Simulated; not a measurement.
All-electron atom: the uranium ion U3+ in [Rn] 5f3 (the NIST ground configuration).

Calculated with a radial shooting solver on a logarithmic mesh with Libxc functionals: scalar-relativistic Kohn-Sham, PBEsol, spin-polarised, spherical densities, point nucleus; open shells are filled with parallel spins first (spin-orbit coupling, left out, can overturn this in heavy ions).

Energy parts (eV):
total: -761127.47
kinetic: 896299.38
electron-nucleus: -1926045.12
Hartree: 281258.70
exchange-correlation: -12640.44

Orbitals (lengths in bohr, moments of r in powers of bohr):
orbital  occ.  eigenvalue (eV)      <r>      <r^2>
1s up       1        -116096.1  0.01364  0.0002613
1s down     1        -116096.1  0.01364  0.0002613
2s up       1        -21725.63  0.05728   0.003906
2s down     1        -21725.62  0.05728   0.003906
2p up       3        -18042.54  0.05341   0.003497
2p down     3        -18042.54  0.05341   0.003497
3s up       1        -5502.095   0.1478    0.02503
3s down     1        -5501.832   0.1478    0.02503
3p up       3        -4480.324   0.1521    0.02687
3p down     3        -4480.052   0.1521    0.02686
3d up       5        -3596.768   0.1384    0.02237
3d down     5        -3596.555   0.1384    0.02237
4s up       1        -1418.587   0.3202     0.1156
4s down     1        -1418.405   0.3202     0.1156
4p up       3        -1084.986   0.3451     0.1351
4p down     3        -1084.829   0.3451     0.1351
4d up       5        -750.2882   0.3581     0.1475
4d down     5        -750.1172   0.3581     0.1475
4f up       7        -395.4582   0.3547     0.1473
4f down     7        -395.1958   0.3546     0.1472
5s up       1        -333.2014   0.6672     0.4974
5s down     1        -332.3039   0.6663     0.4961
5p up       3        -230.2247   0.7520     0.6344
5p down     3        -229.0206   0.7506     0.6322
5d up       5        -122.2085   0.8845     0.8883
5d down     5        -120.6648   0.8825     0.8847
5f up       3         -26.4578    1.402      2.374
5f down     0         -24.8020    1.423      2.461
6s up       1         -71.2915    1.462      2.382
6s down     1         -69.5810    1.468      2.404
6p up       3         -46.1449    1.775      3.526
6p down     3         -44.7761    1.790      3.585
6d up       0         -22.5601    2.520      7.174
6d down     0         -21.7604    2.561      7.413
7s up       0         -21.9114    3.258      11.77
7s down     0         -21.3850    3.289      11.99

The highest occupied level is 5f up at -26.458 eV. For comparison, the ionisation energy in NIST's Atomic Spectra Database is 37 eV (measured). In exact Kohn-Sham theory the highest level is minus the ionisation energy, but local and semilocal functionals leave it too shallow, through self-interaction and a potential that decays too fast; potentials with the right tail come closer. The density falls to 0.001 e/bohr^3 at r = 3.59 bohr. Spin moment in Bohr magnetons: 3.

Cost: the run behind this took 0.41 s on one thread (processor not recorded).
